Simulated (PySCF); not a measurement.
disodium (Na2), singlet, at a GFN2-xTB geometry (such geometries of metal compounds can be far from the true shape).

Input for PySCF:
```python
from pyscf import gto, scf, dft

mol = gto.M(
    atom='''
Na   -0.000000   -0.000000   -1.366349
Na    0.000000    0.000000    1.366349
''',
    basis='cc-pvdz',
    charge=0,
    spin=0,
    verbose=4,
)

mf = dft.RKS(mol)
mf.xc = 'revpbe'
mf.kernel()
```

Q: What does this run give for the number of basis functions, HOMO-LUMO gap, dipole moment, Mulliken (on the basis functions themselves) charges in atom order?

A: 
```json
{
 "number_of_basis_functions": "36",
 "HOMO-LUMO gap": "1.54 eV",
 "dipole_moment": "0.00 D",
 "Mulliken (on the basis functions themselves) charges in atom order": "Na1 0.00, Na2 0.00"
}
```
